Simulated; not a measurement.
Starting geometry of a relaxation: [BHN]− (intended: bonds B1–N2, B1–H3), every atom displaced at random, sigma 0.40 A.

```xyz
3

B      0.3629     0.2543     0.3299
N      0.8746    -0.6189     0.3645
H     -1.2375     0.3646    -0.6945
```
Charge -1, spin multiplicity 1.

**Question.** Does this structure survive relaxation with frozen-core CCSD(T)/def2-TZVPD, restricted as run, and what comes out?

**Answer.** After 9 energy evaluations the energy has fallen by 165.1 kcal/mol and the intended bonds are there. Against the start: Newly counted as bonds: B1–H3 (1.90 → 1.19 Å). The end point (C∞v): minimum.

Final geometry:
Distances (Å): B1–N2 1.279, B1–H3 1.192; angles (°): N2–B1–H3 180.0.

Bonds are judged by distance (1.2 times the sum of covalent radii, 1.32 for bridging hydrogen, 1.5 where pieces are held stiffly; atoms across a flat four-ring of two O, N, S or halogen bridges, and doubly bridged s-block atoms, are not joined).
